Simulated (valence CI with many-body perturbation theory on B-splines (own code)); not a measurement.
# E1 line list for Th8+

Calculated by relativistic CI+MBPT: four valence electrons over a frozen Dirac-Fock core [Xe] 4f14 5d10, radial functions for each j: 7 s, 7 p, 7 d, 7 f, 4 g, 2 h, with the one-electron correlation potential Σ1, the two-electron term Σ2, the three-electron term Σ3, Breit, model QED; selected CI, second order for the rest, scaled by the run's own slope (own B-spline code, finite nucleus).

No measured levels were compared; by estimate levels hold to about 250 cm⁻¹ or 0.2 % of their energy and the worst to 1 %, as in measured heavy ions of charge 2 to 7; those with d or f electrons hold less well. The list stops below the first excitations out of the core.

Lines 151 to 200 of 532 in falling wavelength, among levels below 466520 cm⁻¹, chosen from the strongest by gf and those to the six lowest levels. Wavelengths and rates use the calculated energies, so an error of 500 cm⁻¹ moves a line at 78.61 nm by 0.39 % and its rate by three times that or more. Electric multipoles are in the length gauge, E1 and E2 with the static RPA response of the core. Weak lines are less certain than strong ones. Lines between different terms over intervals too small for the method are left out, as are lines whose strength nearly cancels. Where a level lies close to another of its J and parity, the split of strength between their lines is uncertain. The highest levels of a list are the least certain.

Levels are named by their leading jj configuration (3d3/2^4 stands for four electrons in 3d with j = 3/2), which in mixed levels can hold well under half, so a name can repeat and another be missing. Letters in brackets count levels of one name in rising energy.

```csv
λ vac (nm),Upper,Lower,A (s⁻¹),S (a.u.)
78.61,(5f7/2 6s 6p1/2 6p3/2) J=3 [b],(5f7/2 6s^2 6p3/2) J=2,3.63e+07,6.09e-02
78.35,(6s^2 6p1/2 6d5/2) J=2,(5f7/2 6s^2 6p1/2) J=3,6.94e+08,8.24e-01
78.21,(5f5/2 6s 6p1/2 6p3/2) J=3 [b],(5f5/2 6s^2 6p3/2) J=3,1.38e+07,2.28e-02
78.11,(5f5/2 6s 6p1/2 6p3/2) J=4 [a],(5f5/2 6s^2 6p3/2) J=3,7.73e+07,1.64e-01
77.92,(5f5/2 6s 6p1/2 6p3/2) J=2 [a],(5f5/2 6s^2 6p3/2) J=3,2.29e+08,2.67e-01
77.76,(5f7/2 6s 6p1/2 6p3/2) J=4 [a],(5f7/2 6s^2 6p3/2) J=5,1.11e+08,2.33e-01
77.73,(6s^2 6p3/2 6d5/2) J=1,(5f7/2 6s^2 6p3/2) J=2,5.95e+08,4.14e-01
77.69,(6s 6p1/2^2 6d5/2) J=3,(5f5/2 6s 6p1/2^2) J=3,2.60e+08,4.22e-01
77.43,(6s 6p1/2^2 6d3/2) J=1,(6s^2 6p1/2 6d3/2) J=1,3.70e+08,2.54e-01
76.28,(5f5/2 6s 6p1/2 6p3/2) J=5,(5f7/2 6s^2 6p3/2) J=5,1.76e+08,4.25e-01
76.25,(5f5/2 6s 6p1/2 6p3/2) J=2 [b],(5f5/2 6s^2 6p3/2) J=1,7.30e+07,7.99e-02
76.16,(6s 6p1/2^2 6d5/2) J=2,(5f5/2 6s 6p1/2^2) J=3,1.56e+08,1.70e-01
75.68,(5f7/2 6s 6p1/2 6p3/2) J=3 [a],(5f5/2 6s^2 6p3/2) J=4,3.97e+07,5.95e-02
75.32,(6s 6p1/2^2 6d3/2) J=2,(6s^2 6p1/2 6d3/2) J=1,3.11e+08,3.28e-01
75.27,(5f7/2 6s 6p1/2 6p3/2) J=4 [a],(5f5/2 6s^2 6p3/2) J=4,2.03e+08,3.85e-01
75.20,(6s 6p1/2^2 6d5/2) J=2,(6s 6p1/2 6p3/2^2) J=1 [a],4.31e+07,4.53e-02
74.72,(5f5/2 6s 6p1/2 6p3/2) J=1 [b],(5f5/2 6s^2 6p3/2) J=1,1.54e+08,9.50e-02
74.69,(6s 6p1/2^2 6d5/2) J=3,(5f5/2 6s 6p1/2^2) J=2,1.59e+08,2.29e-01
74.66,(6s^2 6p3/2 6d5/2) J=3,(5f7/2 6s^2 6p3/2) J=4,3.35e+08,4.82e-01
74.60,(5f5/2 6s 6p1/2 6p3/2) J=3 [c],(5f7/2 6s^2 6p3/2) J=3,1.43e+07,2.05e-02
74.51,(5f7/2 6s 6p1/2 6p3/2) J=3 [b],(5f7/2 6s^2 6p3/2) J=4,1.04e+08,1.48e-01
74.39,(6s^2 6p1/2 7p1/2) J=1,(6s^2 6p1/2 6d3/2) J=1,5.03e+08,3.06e-01
74.09,(5f5/2 6s 6p1/2^2) J=2,(5f5/2 6s^2 6p1/2) J=2,2.33e+08,2.34e-01
73.97,(5f5/2 6s 6p1/2 6p3/2) J=2 [b],(5f5/2 6s^2 6p3/2) J=2,2.18e+08,2.18e-01
73.88,(5f5/2 6s 6p1/2 6p3/2) J=5,(5f5/2 6s^2 6p3/2) J=4,3.77e+08,8.26e-01
73.69,(5f5/2 6s 6p1/2^2) J=2,(5f7/2 6s^2 6p1/2) J=3,2.86e+08,2.83e-01
73.31,(6s^2 6p1/2 6d5/2) J=3,(5f5/2 6s^2 6p1/2) J=3,2.18e+07,2.96e-02
73.28,(5f7/2 6s 6p1/2 6p3/2) J=2 [b],(5f7/2 6s^2 6p3/2) J=2,2.32e+08,2.26e-01
73.27,(6s 6p1/2^2 6d5/2) J=2,(5f5/2 6s 6p1/2^2) J=2,5.13e+07,4.98e-02
73.27,(5f7/2 6s 6p1/2 6p3/2) J=4 [c],(5f7/2 6s^2 6p3/2) J=4,2.22e+07,3.88e-02
73.27,(5f5/2 6s 6p1/2 6p3/2) J=3 [c],(5f5/2 6s^2 6p3/2) J=2,1.99e+08,2.70e-01
73.22,(5f7/2 6s 6p1/2 6p3/2) J=6,(5f7/2 6s^2 6p3/2) J=5,3.65e+08,9.20e-01
73.12,(5f7/2 6s 6p1/2 6p3/2) J=3 [a],(5f5/2 6s^2 6p3/2) J=3,3.14e+07,4.24e-02
72.94,(6s 6p1/2 6p3/2^2) J=3,(6s^2 6p3/2^2) J=2,2.78e+08,3.73e-01
72.78,(6s^2 6p1/2 6d5/2) J=2,(5f5/2 6s^2 6p1/2) J=3,1.34e+08,1.27e-01
72.74,(5f7/2 6s 6p1/2 6p3/2) J=4 [a],(5f5/2 6s^2 6p3/2) J=3,2.95e+08,5.04e-01
72.69,(5f7/2 6s 6p1/2 6p3/2) J=1,(5f7/2 6s^2 6p3/2) J=2,3.59e+08,2.04e-01
72.54,(5f5/2 6s 6p1/2 6p3/2) J=1 [b],(5f5/2 6s^2 6p3/2) J=2,1.67e+08,9.45e-02
72.41,(5f7/2 6s 6p1/2 6p3/2) J=4 [b],(5f7/2 6s^2 6p3/2) J=3,2.48e+08,4.19e-01
72.30,(5f7/2 6s 6p1/2 6p3/2) J=2 [a],(5f7/2 6s^2 6p3/2) J=3,3.57e+08,3.33e-01
72.27,(5f5/2 6s 6p1/2^2) J=3,(5f7/2 6s^2 6p1/2) J=4,6.92e+08,9.02e-01
72.22,(6s 6p1/2 6p3/2^2) J=1 [a],(5f5/2 6s^2 6p1/2) J=2,2.61e+07,1.46e-02
72.07,(6s 6p1/2^2 6p3/2) J=2,(6s^2 6p1/2 6p3/2) J=2,3.81e+08,3.52e-01
71.89,(5f7/2 6s 6p1/2 6p3/2) J=4 [b],(5f7/2 6s^2 6p3/2) J=5,3.66e+07,6.03e-02
71.79,(5f5/2 6s 6p1/2 6p3/2) J=3 [c],(5f5/2 6s^2 6p3/2) J=4,1.80e+07,2.31e-02
71.68,(5f5/2 6s 6p1/2 6p3/2) J=0,(5f5/2 6s^2 6p3/2) J=1,1.02e+09,1.86e-01
71.64,(5f5/2 6s 6p1/2 6p3/2) J=3 [d],(5f7/2 6s^2 6p3/2) J=2,8.47e+07,1.08e-01
71.37,(5f7/2 6s 6p1/2 6p3/2) J=5 [b],(5f7/2 6s^2 6p3/2) J=4,5.07e+08,1.00e+00
71.35,(5f5/2 6s 6p1/2^2) J=3,(5f5/2 6s^2 6p1/2) J=2,2.26e+08,2.83e-01
71.04,(5f7/2 6s 6p1/2 6p3/2) J=2 [a],(5f5/2 6s^2 6p3/2) J=2,1.49e+07,1.32e-02
```

Time and hardware: the run behind this took 4.1 min of wall time on one thread of Intel Xeon at 2.3 GHz. The host was shared with other jobs.
